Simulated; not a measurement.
Consider the formal exchange of groups at a B–Si bond: `BS[SiH2]BC` + BH₃ → `BBC` + `BS[SiH3]`.

Gas-phase electronic energies from the program, PBE0-D4/def2-TZVP geometries. CCSD(T)/CBS adds triple-zeta CCSD(T) − MP2 to the extrapolated MP2 energy (def2 sets, frozen cores). This one scheme is used for every species. DFT in def2-TZVPP. B3LYP here is the variant with VWN-RPA as its local correlation; programs differ in this. One conformer a species, not always the lowest.

CCSD(T)/CBS gives -10.7 kJ/mol.

Problem. Another level gave -9.4 kJ/mol. Which?
A. B3LYP/def2-TZVPP
B. HF/def2-TZVPP
C. SCS-MP2/def2-TZVPP
D. PBE0-D4/def2-TZVPP

Solution. C. SCS-MP2/def2-TZVPP -9.4, HF/def2-TZVPP -19.3, PBE0-D4 -14.9, B3LYP -23.3 kJ/mol.

Largest T1 diagnostic among the species: 0.014.

The D4 term adds +8.7 kJ/mol with B3LYP and +5.2 kJ/mol with PBE0; it sums over pairs of atoms, weighted by their polarisabilities, and B3LYP, whose exchange is more repulsive, gets the larger term. In def2-TZVPP, CCSD(T) changes the Hartree–Fock value by +9.1 kJ/mol (the triples alone add +2.5 kJ/mol) and MP2 changes it by +11.5 kJ/mol.

CCSD(T)/CBS has its own doubt, a few kJ/mol and more with outer-core shells, so smaller differences from it don't rank the levels.

Wall times of runs on species here (4 to 13 atoms): PBE0-D4/def2-TZVPP single point (4 runs), 0.45 to 6.5 s each on 2 to 4 threads; PBE0-D4/def2-TZVP vibrational analysis (3 runs), 3.5 to 72 s each on 2 threads. They ran on Arm Neoverse N1 or Arm Neoverse V1 (where recorded). Some hosts were shared with other jobs. The program was a development build.
